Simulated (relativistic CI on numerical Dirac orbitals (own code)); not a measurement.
# Energy levels of Pa²⁰⁺

Computed by Dirac-Coulomb-Breit CI, separate exchange-only KLI orbitals for each configuration, model QED (radiative potential, 1s self-energy scaled to tabulated hydrogen-like ionisation energies), unscaled Slater integrals (own radial code, finite nucleus).

CI space (outside the closed core [Kr] 4d10 4f14): 5s²5p⁶5d³, 5s²5p⁶5d²5f, 5s²5p⁵5d⁴, 5s²5p⁶5d²6s, 5s²5p⁶5d²5g, 5s5p⁶5d⁴, 5s²5p⁵5d³5f, 5s²5p⁶5d²6p, 5s²5p⁶5d5f6s, 5s²5p⁶5d6s6p, 5s²5p⁶5d²6d, 5s5p⁶5d³5f, 5s²5p⁵5d³5g, 5s²5p⁵5d³6s, 5s²5p⁶5d²7s, 5s²5p⁶5d5f5g, 5s²5p⁶5d²6f, 5s5p⁶5d³5g, 5s²5p⁶5d²7p, 5s²5p⁶5d5g6p, 5s²5p⁶5d²7d, 5s²5p⁶5d²6g, 5s²5p⁶5d²8s, 5s²5p⁶5d5f², 5s²5p⁶5f³, 5s²5p⁶5f²6s, 5s²5p⁶5f²5g, 5s²5p⁵5d5f³, 5s²5p⁶5d6s², 5s²5p⁶5f6s², 5s²5p⁶5g6s², 5s²5p⁵5d5f6s², 5s²5p⁶5d6p², 5s²5p⁶5f6p², 5s²5p⁶6s6p², 5s²5p⁶5g6p², 5s²5p⁵5d5f6p². Double excitations out of closed p, d and f shells are left out; levels of such configurations are missing from the list, as are those of other unlisted configurations, and high levels can miss mixing partners. These lack a partner that the ground configuration has and come out too high: 5s²5p⁶5d²6p, 5s²5p⁶5d²6d, 5s5p⁶5d³5f, 5s²5p⁵5d³5g, 5s²5p⁵5d³6s.

The lowest level is 5s²5p⁶5d³ ⁴F3/2, with 52 % of that term; Hund's rules for 5s²5p⁶5d³ give ⁴F with J = 3/2, in agreement.

| No. | Configuration | Term | J | E (eV) | % | Landé g | Lifetime (s) |
| --- | --- | --- | --- | --- | --- | --- | --- |
| 1 | 5s²5p⁶5d³ | ⁴F | 3/2 | 0.000 | 52 | 0.672 |  |
| 2 | 5s²5p⁶5d³ | ⁴F | 5/2 | 7.509 | 85 | 1.052 | 1.69e-04 |
| 3 | 5s²5p⁶5d³ | ⁴P | 3/2 | 8.956 | 40 | 1.224 | 2.03e-04 |
| 4 | 5s²5p⁶5d³ | ²G | 7/2 | 9.679 | 45 | 1.066 | 1.10e-02 |
| 5 | 5s²5p⁶5d³ | ²H | 9/2 | 9.913 | 42 | 1.058 | 1.88e+01 |
| 6 | 5s²5p⁶5d³ | ⁴P | 1/2 | 10.081 | 60 | 1.884 | 5.33e-04 |
| 7 | 5s²5p⁶5d³ | ⁴P | 5/2 | 14.607 | 49 | 1.334 | 7.49e-04 |
| 8 | 5s²5p⁶5d³ | ⁴F | 7/2 | 17.241 | 57 | 1.097 | 8.10e-05 |
| 9 | 5s²5p⁶5d³ | ⁴F | 9/2 | 18.145 | 52 | 1.141 | 1.42e-04 |
| 10 | 5s²5p⁶5d³ | ⁴P | 3/2 | 19.261 | 41 | 1.141 | 6.25e-05 |
| 11 | 5s²5p⁶5d³ | ²P | 1/2 | 19.857 | 60 | 1.449 | 9.94e-05 |
| 12 | 5s²5p⁶5d³ | ²H | 11/2 | 20.305 | 99 | 1.089 | 3.24e-04 |
| 13 | 5s²5p⁶5d³ | ²D | 5/2 | 20.402 | 45 | 1.223 | 1.36e-04 |
| 14 | 5s²5p⁶5d³ | ²D | 5/2 | 21.882 | 45 | 1.104 | 1.97e-04 |
| 15 | 5s²5p⁶5d³ | ²F | 7/2 | 22.286 | 82 | 1.103 | 2.41e-04 |
| 16 | 5s²5p⁶5d³ | ²D | 3/2 | 26.410 | 63 | 0.976 | 8.53e-05 |
| 17 | 5s²5p⁶5d³ | ²G | 9/2 | 27.766 | 53 | 1.150 | 6.35e-05 |
| 18 | 5s²5p⁶5d³ | ²D | 3/2 | 31.073 | 60 | 1.044 | 5.93e-05 |
| 19 | 5s²5p⁶5d³ | ²D | 5/2 | 33.552 | 65 | 1.165 | 4.07e-05 |
| 20 | 5s²5p⁵5d⁴ | ⁴P° | 3/2 | 96.208 | 22 | 1.549 | 6.35e-10 |
| 21 | 5s²5p⁵5d⁴ | ⁶D° | 5/2 | 101.673 | 37 | 1.544 | 5.96e-10 |
| 22 | 5s²5p⁵5d⁴ | ⁶D° | 7/2 | 103.496 | 35 | 1.402 | 6.07e-10 |
| 23 | 5s²5p⁵5d⁴ | ⁴P° | 1/2 | 104.029 | 29 | 1.969 | 1.62e-10 |
| 24 | 5s²5p⁵5d⁴ | ⁴F° | 9/2 | 104.118 | 29 | 1.299 | 1.09e-09 |
| 25 | 5s²5p⁵5d⁴ | ²D° | 3/2 | 104.860 | 26 | 1.248 | 5.27e-10 |
| 26 | 5s²5p⁵5d⁴ | ⁴G° | 11/2 | 106.114 | 36 | 1.210 | 1.15e-09 |
| 27 | 5s²5p⁵5d⁴ | ²G° | 7/2 | 106.220 | 24 | 1.064 | 6.32e-10 |
| 28 | 5s²5p⁵5d⁴ | ⁴F° | 5/2 | 107.501 | 30 | 1.055 | 2.77e-10 |
| 29 | 5s²5p⁵5d⁴ | ⁴D° | 3/2 | 107.518 | 24 | 1.500 | 4.17e-10 |
| 30 | 5s²5p⁵5d⁴ | ⁴D° | 5/2 | 108.785 | 27 | 1.293 | 1.99e-10 |

Energies count from the lowest computed level; ° marks odd parity; lifetimes are radiative, by E1, M1, E2, M2, E3 decay to levels of this space only.

The mean weight of the leading LS term, summed over parents, in these 30 levels is 47 %, and that of the leading jj configuration (from the same eigenvectors) 90 %, so jj coupling describes them better and the LS labels are nominal.

At this charge energies of transitions that change n are usually good to better than 1 %, and those within a shell (Δn = 0) to a few per cent. Terms inside the open d or f shell come out 10 to 20 % too wide with unscaled integrals.

LS names give the leading component of a level, which can be under half, so a name can repeat, a term be missing and a line seem to break the LS rules.

The run behind this took 22 s on one thread of Arm Neoverse N1. The host was shared with other jobs, which can slow a run.
